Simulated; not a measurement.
Polarisabilities and homonuclear dispersion coefficients (atomic units). Level of theory: non-relativistic Kohn-Sham, LB94 model potential, spin-unpolarised, spherical densities, point nucleus (a radial shooting solver on a logarithmic mesh with Libxc functionals). Response by self-consistent Sternheimer equations with the Hartree and adiabatic LDA kernel. "Uncoupled" leaves out the induced potential. Quadrupole and octupole values are given only where no p, d or f shell is open. The Sternheimer factor gamma scales a distant field gradient at the nucleus by 1 - gamma.

| species | configuration | alpha1 (bohr^3) | alpha1, uncoupled | alpha2 (bohr^5) | alpha3 (bohr^7) | C6 | C8 | Sternheimer gamma | recommended alpha1 |
|---|---|---|---|---|---|---|---|---|---|
| N | [He] 2s2 2p3 | 7.508 | 9.720 | - | - | 25.23 | - | - | 7.4 +/- 0.2 |
| N+ | [He] 2s2 2p2 | 3.686 | 5.533 | - | - | 7.905 | - | - | - |
| N2+ | [He] 2s2 2p1 | 2.528 | 4.387 | - | - | 3.507 | - | - | - |
| N3+ | [He] 2s2 | 2.168 | 4.251 | 1.502 | 3.122 | 2.064 | 11.40 | 0.365 | - |
| N4+ | [He] 2s1 | 1.540 | 2.143 | 0.5129 | 0.8731 | 0.7052 | 2.150 | 0.225 | - |
| N5+ | [He] | 0.004762 | 0.004914 | 0.0004004 | 0.00008539 | 0.0003115 | 0.0001474 | 0.101 | - |
| N6+ | 1s1 | 0.001980 | 0.001992 | 0.0001417 | 0.00002621 | 0.00005960 | 0.00002420 | 0.0486 | - |

Recommended values: Schwerdtfeger and Nagle, table of static dipole polarisabilities (2023 update), measured or computed.

Beside tabulated values, note that spin-unpolarised runs miss the spin-polarisation part of the exchange energy of open shells.

Timing: 7 timed runs behind this took 0.05 to 0.13 s of wall time each (median 0.08 s), on one thread (processor not recorded).
